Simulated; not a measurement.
Results of a calculation; reference values are marked as such.
Dispersion coefficients C6 (hartree bohr^6) between ground-configuration atoms and ions, from the Casimir-Polder integral (3/pi) of alpha_A(iw) alpha_B(iw). Level of theory: scalar-relativistic Kohn-Sham, PBE, spin-polarised, spherical densities, finite nucleus; open shells are filled with parallel spins first (spin-orbit coupling, left out, can overturn this in heavy ions); Fermi nuclear charge, rms radius of each element as measured or else 0.836 A^(1/3) + 0.57 fm (a radial shooting solver on a logarithmic mesh with Libxc functionals). Response by self-consistent Sternheimer equations with the Hartree and adiabatic LDA kernel, the relativistic mass of each level held fixed and spin-orbit coupling left out. For heavy and open-shell atoms this level of theory can miss by tens of per cent.

\begin{tabular}{lrrrrrrrrr}
C6 & Nb & Cr+ & Gd & Os+ & Al+ & Cm3+ & Co & Db2+ & Cl \\ \hline
Nb & 1013 &  &  &  &  &  &  &  &  \\
Cr+ & 227.7 & 57.38 &  &  &  &  &  &  &  \\
Gd & 1503 & 327.5 & 2251 &  &  &  &  &  &  \\
Os+ & 438.6 & 112.3 & 626.7 & 220.9 &  &  &  &  &  \\
Al+ & 338.5 & 79.80 & 493.6 & 156.1 & 118.1 &  &  &  &  \\
Cm3+ & 184.2 & 54.16 & 253.9 & 107.0 & 67.35 & 61.08 &  &  &  \\
Co & 657.0 & 151.2 & 967.0 & 293.4 & 224.2 & 125.2 & 430.7 &  &  \\
Db2+ & 397.1 & 103.6 & 565.0 & 203.8 & 141.8 & 101.4 & 266.2 & 188.9 &  \\
Cl & 285.9 & 74.74 & 404.7 & 147.9 & 103.4 & 72.24 & 192.5 & 136.4 & 100.2 \\
\end{tabular}

Static polarisabilities (bohr^3): Nb ([Kr] 4d4 5s1) 91.11, Cr+ ([Ar] 3d5) 15.19, Gd ([Xe] 4f7 5d1 6s2) 147.2, Os+ ([Xe] 4f14 5d6 6s1) 26.60, Al+ ([Ne] 3s2) 23.57, Cm3+ ([Rn] 5f7) 8.445, Co ([Ar] 3d7 4s2) 51.49, Db2+ ([Rn] 5f14 6d2 7s1) 23.32, Cl ([Ne] 3s2 3p5) 15.83. The combination rule 2 Ca Cb / ((alpha_b/alpha_a) Ca + (alpha_a/alpha_b) Cb) gives 1505 for Nb-Gd, against 1503 from the integral.

Time and hardware: 9 timed runs behind this took 0.36 to 4 s of wall time each (median 1.7 s), on one thread (processor not recorded).
